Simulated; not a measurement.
Species: the californium ion Cf3+. Configuration: [Rn] 5f7 6d2 (not the ground configuration). Calculated with a radial shooting solver on a logarithmic mesh with Libxc functionals: scalar-relativistic Kohn-Sham, OLYP, spin-polarised, spherical densities, finite nucleus; open shells are filled with parallel spins first (spin-orbit coupling, left out, can overturn this in heavy ions); Fermi nuclear charge, rms radius 5.84 fm (estimated from 0.836 A^(1/3) + 0.57 fm).

Unscreened Slater integrals over Kohn-Sham orbitals (cm^-1). They are taken over the spin-up orbitals. Empty in this configuration: 7s.

integral    value
F0(6d,6d)   91921
F2(6d,6d)   49630
F4(6d,6d)   33469
F0(6d,5f)  112530
F2(6d,5f)   37518
F4(6d,5f)   19846
G1(6d,5f)   17876
G3(6d,5f)   14554
G5(6d,5f)   11321
F0(6d,6p)  104930
F2(6d,6p)   51696
G1(6d,6p)   57314
G3(6d,6p)   36273
F0(6d,6s)  109780
G2(6d,6s)   28782
F0(6d,7s)   76534
G2(6d,7s)   26236
F0(5f,5f)  189180
F2(5f,5f)   95351
F4(5f,5f)   62743
F6(5f,5f)   46245
F0(5f,6p)  146970
F2(5f,6p)   64271
G2(5f,6p)   39028
G4(5f,6p)   29544
F0(5f,6s)  168520
G3(5f,6s)   50942
F0(5f,7s)   86363
G3(5f,7s)  5212.7
F0(6p,6p)  128870
F2(6p,6p)   70793
F0(6p,6s)  140180
G1(6p,6s)   86925
F0(6p,7s)   82375
G1(6p,7s)  9296.7
F0(6s,6s)  156880
F0(6s,7s)   84661
G0(6s,7s)  4095.4
F0(7s,7s)   68588

Derived for the open shells (J is the average intra-shell exchange parameter used in DFT+U). 5f: F4/F2 = 0.658, F6/F2 = 0.485, J = (286 F2 + 195 F4 + 250 F6)/6435 = 7936 cm^-1. 6d: Racah B = F2/49 - 5 F4/441 = 633.4 cm^-1, C = 35 F4/441 = 2656 cm^-1, C/B = 4.19, F4/F2 = 0.674, J = (F2 + F4)/14 = 5936 cm^-1.

Cost: the run behind this needed 0.32 s of wall time on one thread (processor not recorded).
